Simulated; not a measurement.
Problem. Coherent X-ray form factor from a spherical all-electron density. Method: scalar-relativistic Kohn-Sham, SCAN, spin-unpolarised, spherical densities, finite nucleus; meta-GGA in the generalised Kohn-Sham scheme; Fermi nuclear charge, rms radius of each element as measured or else 0.836 A^(1/3) + 0.57 fm; computed with a radial shooting solver on a logarithmic mesh with Libxc functionals.

sin(theta)/lambda (1/angstrom),f0 (electrons)
0.05,80.274
0.1,78.230
0.15,75.205
0.2,71.608
0.25,67.795
0.3,64.013
0.4,57.016
0.5,50.994
0.6,45.908
0.8,37.932
1,31.834
1.25,25.779
1.5,21.194
2,15.836

The species is in the configuration that NIST lists as its ground one. Which atom or ion scatters so?

Solution. The astatine ion At4+, [Hg] 6p1. Extrapolating in s^2 from the first two rows gives f0(0) = 81.0, near the electron count 81; among species with that count, the fall with angle is slower the higher Z, and the table is that of Z = 85; from so few rows the species is fixed only to a neighbour or two.

Timing: the run behind this took 0.19 s of wall time on one thread of Arm Neoverse N1. The host was shared, so the time is rough.
